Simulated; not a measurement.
System: SbI₂, charge 1, singlet. SbI2+ (SMILES [I][Sb+][I]).
B3LYP-D3(BJ)/def2-TZVP minimum from the program:
```
Sb
I 1 2.6420
I 1 2.6420 2 103.41
```
Charge +1, spin multiplicity 1.

Total energies in def2-TZVPP, 18 correlated electrons, 27 frozen orbitals. Open shells are spin-unrestricted; no spin-orbit coupling. Correlated methods leave the cores frozen (noble-gas shells, and filled d and f shells in the p block). Past Kr the def2 sets carry scalar-relativistic core potentials. Spin-orbit terms, left out, reach several kcal/mol for Br and I, and more for heavier atoms. The T1 diagnostic of I2Sb+ ([I][Sb+][I], singlet) is 0.027 from CCSD and 0.030 from CCSDT. The spin of I2Sb+ ([I][Sb+][I], singlet) was assumed, and the state is the lowest solution found for it.

```tsv
method	program	energy (Eh)	minus CCSDT(Q) (mEh)
HF	unnamed code	-832.38633	425.49
MP2	unnamed code	-832.75381	58.01
CCSD	unnamed code	-832.78567	26.15
CCSD(T)	unnamed code	-832.80832	3.50
CCSDT(Q)	unnamed code	-832.81182	0.00
```

Rough core times of the program's runs on a shared machine: CCSD(T) 20 s, CCSDT(Q) 30 min.
